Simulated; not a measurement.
Ideal-gas functions of C₂H₄BFS (`C=C(F)BS`) at 600 K and 1 bar, from a frequency run at PBE0-D4/def2-TZVP.

Molar mass 89.93 g/mol, point group Cs (symmetry number 1), electronic degeneracy 1, moments of inertia 51.945, 220.537, 272.481 u Å². Harmonic wavenumbers (cm⁻¹, unscaled): 103, 150, 350, 377, 506, 564, 730, 756, 818, 871, 897, 941, 962, 1118, 1319, 1403, 1689, 2668, 2717, 3176, 3279.

Use S(trans) = R[1.5 ln M + 2.5 ln T − 1.1517]; rotational temperatures θ = 24.2544 K / I; S(rot) = R[ln(√π/σ · √(T³/θAθBθC)) + 1.5]; for each mode x = 1.438777 ν̃/T, S = R[x/(eˣ − 1) − ln(1 − e⁻ˣ)] and H = RT x/(eˣ − 1); 1 cm⁻¹ = 0.0119627 kJ/mol; R = 8.31446 J/(mol·K).

Q: By hand: the entropy, in J/(mol·K).

A: Translation 179.5. Rotation: θ = 0.4669, 0.11, 0.089 K, giving 119.4. Vibration, mode by mode: 19.96, 16.86, 10.01, 9.43, 7.20, 6.41, 4.65, 4.42, 3.93, 3.55, 3.38, 3.11, 2.99, 2.23, 1.52, 1.29, 0.74, 0.10, 0.09, 0.04, 0.03, in all 102.0. Electronic 0.0. Sum 400.9 J/(mol·K).

Q: By hand: H − E and G − E in kJ/mol, counted from the electronic energy.

A: Zero-point energy ½ × 25394 × 0.0119627 = 151.9; thermal vibration 33.2; translation, rotation and pV give 4 RT = 20.0. H − E = 205.1 kJ/mol, and G − E = 205.1 − 600 × 400.9/1000 = -35.4 kJ/mol.

Vibration gives 25 % of the entropy, 20.0 J/(mol·K) of it from the mode under 150 cm⁻¹: soft modes count most, and the harmonic formula is weakest for them. The sum counts one conformer and one mirror image; others add a mixing term.

Wall times of runs on this molecule (9 atoms): PBE0-D4/def2-TZVP relaxation, 39 s; PBE0-D4/def2-TZVP vibrational analysis, 2.9 min. They ran on 2 threads of Arm Neoverse V1. The hosts were shared with other jobs. The program was a development build.
